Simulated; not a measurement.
The numbers below are computed, except where a source is named.
Ionisation ladder of tungsten, from W XXXIII to W XXXV. Each ion is in the ground configuration listed by NIST, and IE = E(next ion) - E(this ion). Level of theory: Dirac Kohn-Sham, PBEsol, spin-unpolarised, spherical densities, finite nucleus; open shells fill j = l - 1/2 first; Fermi nuclear charge, rms radius 5.3658 fm (a radial shooting solver on a logarithmic mesh with Libxc functionals).

[
 {"species": "W XXXIII", "configuration": "[Kr] 4d6", "IE, Delta-SCF (eV)": "1332.2", "-e(HOMO) (eV)": "1306.3", "HOMO": "4d5/2", "<r> HOMO (bohr)": "0.437", "IE, NIST (eV)": "1335", "kind": "semi-emp.", "error (eV)": "-2.9"},
 {"species": "W XXXIV", "configuration": "[Kr] 4d5", "IE, Delta-SCF (eV)": "1384.6", "-e(HOMO) (eV)": "1358.3", "HOMO": "4d5/2", "<r> HOMO (bohr)": "0.433", "IE, NIST (eV)": "1387", "kind": "semi-emp.", "error (eV)": "-2.2"},
 {"species": "W XXXV", "configuration": "[Kr] 4d4", "IE, Delta-SCF (eV)": "1456.7", "-e(HOMO) (eV)": "1429.8", "HOMO": "4d3/2", "<r> HOMO (bohr)": "0.423", "IE, NIST (eV)": "1460", "kind": "semi-emp.", "error (eV)": "-3.2"}
]

Reference values: NIST Atomic Spectra Database (exp. = measured, semi-emp. = semi-empirical, theory = theoretical value adopted there). Errors are taken from the NIST values before rounding. The ionisation energy per charge of the ion left behind rises most, in proportion, at W XXXV ([Kr] 4d4), from 40.724 to 41.620 eV. Against the entries that are not theoretical the mean signed error is -0.2 % and the largest -0.2 %. Spin polarisation and multiplet splitting are left out, so open shells lie too high by an amount that depends on their filling.

Beside tabulated values, note that spin-unpolarised runs miss the spin-polarisation part of the exchange energy of open shells.

Time and hardware: 4 timed runs behind this took 0.09 to 2.6 s of wall time each, on one thread (processor not recorded).
